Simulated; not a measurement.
Results of a calculation; reference values are marked as such.
Exchange energies: the exact (Fock) value of the Kohn-Sham orbitals and density-functional approximations, as 100 (|E| - |E exact|)/|E exact|, negative where the magnitude is too small. Species: Se4+ [Ar] 3d10 4s2; Lr+ [Rn] 5f14 7s2; P4+ [Ne] 3s1; Cd [Kr] 4d10 5s2. Level of theory: non-relativistic Kohn-Sham, exchange-only B88, spin-polarised, spherical densities, point nucleus (a radial shooting solver on a logarithmic mesh with Libxc functionals). Every spin shell is full or empty, so the densities are truly spherical. Functionals are evaluated on that one density, not self-consistently.

| functional | Se4+ | Lr+ | P4+ | Cd |
|---|---|---|---|---|
| exact (hartree) | -84.0630 | -519.565 | -21.2966 | -148.732 |
| LDA | -5.62 | -3.35 | -8.37 | -4.89 |
| PBEsol | -2.48 | -1.59 | -3.66 | -2.26 |
| revPBE | -0.10 | -0.23 | -0.12 | -0.24 |
| PW91 | +0.13 | +0.07 | -0.19 | +0.04 |
| WC | -0.90 | -0.52 | -1.72 | -0.83 |
| AM05 | -5.12 | -3.20 | -7.23 | -4.55 |
| SOGGA | -2.50 | -1.59 | -3.71 | -2.27 |
| EV93 | +0.22 | -0.54 | +1.43 | -0.23 |
| APBE | +0.56 | +0.23 | +0.57 | +0.37 |
| revTPSS | -0.70 | -0.85 | -0.41 | -0.87 |
| MS2 | -0.33 | -0.65 | +0.13 | -0.54 |
| Tao-Mo | -0.55 | -0.79 | -0.11 | -0.76 |
| TASK | -2.44 | -1.63 | -2.77 | -2.25 |

Run times: 4 timed runs behind this took 0.16 to 0.51 s of wall time each, on one thread (processor not recorded).
